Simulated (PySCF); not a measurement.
C2H4OSe, SMILES C1OC[Se]1.

The structure is a stationary point at PBE-D3(BJ)/def2-SVP. This is a generated structure with no PubChem entry under its InChIKey; it may be hypothetical.

Two levels are set side by side: TDA-PBE/def2-SVPD (PySCF) and TDA-B3LYP/def2-SVPD (PySCF). Vertical, same geometry. The lowest singlet is HOMO→LUMO 99 % with PBE and HOMO→LUMO 99 % with the other functional; states are paired by order. Differences are taken from unrounded values.

```csv
quantity,TDA-B3LYP
lowest singlet excitation (eV),3.41
lowest triplet excitation (TDA) (eV),2.93
```

Q: What does TDA-PBE give, and how far is it from TDA-B3LYP? (The exact figures need the calculation; the answer reports its results.)

A: 
```csv
quantity,TDA-PBE,TDA-PBE minus TDA-B3LYP
lowest singlet excitation (eV),3.26,-0.15
lowest triplet excitation (TDA) (eV),2.80,-0.13
```

Functionals without exact exchange tend to place singlet excitations lower, as here. Differences between two approximate levels are no errors against the true value.

Rough cost on one machine, each run with all the roots and properties that it gave: TDA-B3LYP against TDA-PBE about 2 times.
